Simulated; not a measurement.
Ar, configuration [Ne] 3s1 3p6 4p1 (not the ground configuration). Calculated with a radial shooting solver on a logarithmic mesh with Libxc functionals: scalar-relativistic Kohn-Sham, PBE, spin-polarised, spherical densities, finite nucleus; open shells are filled with parallel spins first; Fermi nuclear charge, rms radius 3.4274 fm.

Unscreened Slater integrals over Kohn-Sham orbitals (cm^-1). They are taken over the spin-up orbitals. Empty in this configuration: 4s.

\begin{tabular}{lr}
integral & value \\ \hline
F0(4p,4p) & 29274 \\
F2(4p,4p) & 15742 \\
F0(4p,3p) & 37938 \\
F2(4p,3p) & 4968.5 \\
G0(4p,3p) & 1099.5 \\
G2(4p,3p) & 1229.9 \\
F0(4p,3s) & 38137 \\
G1(4p,3s) & 1420.2 \\
F0(4p,2p) & 39426 \\
F2(4p,2p) & 1167.7 \\
G0(4p,2p) & 401.26 \\
G2(4p,2p) & 414.28 \\
F0(4p,4s) & 32759 \\
G1(4p,4s) & 20155 \\
F0(3p,3p) & 129480 \\
F2(3p,3p) & 64899 \\
F0(3p,3s) & 136900 \\
G1(3p,3s) & 90552 \\
F0(3p,2p) & 177170 \\
F2(3p,2p) & 30754 \\
G0(3p,2p) & 12145 \\
G2(3p,2p) & 12260 \\
F0(3p,4s) & 50163 \\
G1(3p,4s) & 2768.0 \\
F0(3s,3s) & 145660 \\
F0(3s,2p) & 194010 \\
G1(3s,2p) & 14700 \\
F0(3s,4s) & 50573 \\
G0(3s,4s) & 1755.0 \\
F0(2p,2p) & 534210 \\
F2(2p,2p) & 248540 \\
F0(2p,4s) & 53116 \\
G1(2p,4s) & 819.67 \\
F0(4s,4s) & 38635 \\
\end{tabular}

Derived for the open shells (J is the average intra-shell exchange parameter used in DFT+U). 4p: J = F2/5 = 3148 cm^-1.

Timing: the calculation behind this took 0.25 s on one thread (processor not recorded).
